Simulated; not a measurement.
Program: an electronic-structure code.

The input (input.yaml):

```yaml
crystal:
  periodic: [false, false, false]
  atoms:
    - { symbol: Sn, position_ang: [-0.026691, 0.022251, -0.104515] }
    - { symbol: H, position_ang: [-1.700984, -0.471851, -0.046601] }
    - { symbol: H, position_ang: [0.092837, 1.154848, 1.253114] }
    - { symbol: H, position_ang: [-0.217697, 0.985149, -1.586452] }
    - { symbol: H, position_ang: [1.009117, -1.338867, -0.179286] }
basis:
  gaussian: { orbitals: def2-TZVP }
hamiltonian:
  xc: pbe
  dispersion: d4
md:
  timestep: 0.5
  n_steps: 25
  ensemble: nve
  temperature: 700.0
  initial_velocities: maxwell_boltzmann
  seed: 631636
  friction: 0.01
```

Launched with:

```bash
$ dft run input.yaml --threads 2 --pin off --max-ram 3072MiB --backend cpu --events-out ev --progress --plain --runs-dir out
```

What happens when this is run?

The input was rejected before any iteration.

```
Error: invalid value for `md.friction`: only applies to ensemble: nvt_langevin or npt_langevin — drop it or switch ensemble
```

Timing: the PBE-D4/def2-TZVP dynamics run behind this (5 atoms in its input) lasted 0.03 s of wall time on 2 threads of Arm Neoverse V1. The host was shared, and the program was a development build.
